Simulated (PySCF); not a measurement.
From one molecule to another.

First species: C5H6O2S2.
Bonds: C1–S2, S2–O3 (double), S2–O4 (double), S2–C5, C5–C6 (aromatic), C6–C7 (aromatic), C7–S8 (aromatic), S8–C9 (aromatic), C5–C9 (aromatic). Hydrogens: H10, H11, H12 on C1; H13 on C6; H14 on C7; H15 on C9.

Second species: C5H3ClOP2.
SMILES with atom numbers: `[O:1]=[CH:2][c:3]1[cH:4][cH:5][p:6][c:7]([Cl:8])[p:9]1` (hydrogens: H10 on C2; H11 on C4; H12 on C5)

Structure used (GFN2-xTB), in Å, numbered top down from 1:
```xyz
12
C5H3ClOP2 angstrom
O     -2.5283   -1.6596   -0.6579
C     -2.1350   -0.5464   -0.4007
C     -0.7287   -0.2578   -0.1511
C     -0.3145    1.0380    0.1400
C      0.9722    1.4498    0.3954
P      2.4279    0.4977    0.4297
C      1.8162   -1.0903    0.0575
Cl     3.0608   -2.3139    0.0124
P      0.2287   -1.7256   -0.2805
H     -2.8280    0.3135   -0.3422
H     -1.0948    1.7922    0.1656
H      1.1246    2.5016    0.6057
```

Levels: CAM-B3LYP/def2-SVPD for dipole moment, HOMO energy, LUMO energy, HOMO–LUMO gap, static isotropic polarisability and electronic spatial extent ⟨r²⟩ about the centre of nuclear charge; TDDFT CAM-B3LYP/def2-SVPD for lowest singlet excitation; TDA CAM-B3LYP/def2-SVPD for lowest triplet excitation (Tamm–Dancoff); GFN2-xTB for rotational constant A and rotational constant C. Geometries: GFN2-xTB. Each species is one conformer at its optimised geometry, gas phase, non-relativistic unless stated. Electronic properties by PySCF.

The conformers computed, where there is a choice (atom-mapped SMILES and torsion angles):
- `[CH3:1][S:2](=[O:3])(=[O:4])[c:5]1[cH:6][cH:7][s:8][cH:9]1`: C1–S2–C5–C6 -81°
- `[O:1]=[CH:2][c:3]1[cH:4][cH:5][p:6][c:7]([Cl:8])[p:9]1`: O1–C2–C3–C4 180°

```csv
property,column X,column Y
dipole moment,4.03 D,5.07 D
HOMO energy,-8.84 eV,-9.02 eV
LUMO energy,-2.29 eV,-0.26 eV
HOMO–LUMO gap,6.55 eV,8.76 eV
lowest singlet excitation,3.32 eV,5.77 eV
lowest triplet excitation (Tamm–Dancoff),2.48 eV,3.85 eV
static isotropic polarisability,126.0 au,99.5 au
electronic spatial extent ⟨r²⟩ about the centre of nuclear charge,1884 bohr²,1625 bohr²
rotational constant A,1.676 GHz,2.793 GHz
rotational constant C,0.538 GHz,0.707 GHz
```

**Question.** Which column belongs to which species?

**Answer.** Column X is the second species and column Y the first. The first has 15 atoms and 84 electrons, the second 12 and 88.

**Question.** How does each property change from the first species to the second?

**Answer.** dipole moment -1.04 D; HOMO energy +0.18 eV; LUMO energy -2.03 eV; HOMO–LUMO gap -2.21 eV; lowest singlet excitation -2.45 eV; lowest triplet excitation (Tamm–Dancoff) -1.37 eV; static isotropic polarisability +26.5 au; electronic spatial extent ⟨r²⟩ about the centre of nuclear charge +259 bohr²; rotational constant A -1.117 GHz; rotational constant C -0.169 GHz.

On the first: S1 lies 2.99 eV below the HOMO–LUMO gap; its leading configuration is HOMO→LUMO, weight 0.84. The vertical singlet–triplet gap S1 − T1 is 1.92 eV (TDDFT singlet less Tamm–Dancoff triplet; S1: HOMO→LUMO, weight 0.84; T1: HOMO→LUMO, weight 0.90).

On the second: A dipole of 4.03 D is allowed in Cs, and pure rotational transitions are dipole-allowed. S1 lies 3.23 eV below the HOMO–LUMO gap; its leading configuration is HOMO−2→LUMO, weight 0.82.

Run times: of two timed runs behind this (TDDFT CAM-B3LYP/def2-SVPD; inputs of 12 to 15 atoms), the shorter took 62 s of wall time and the longer 2 min, on one thread (processor not recorded).
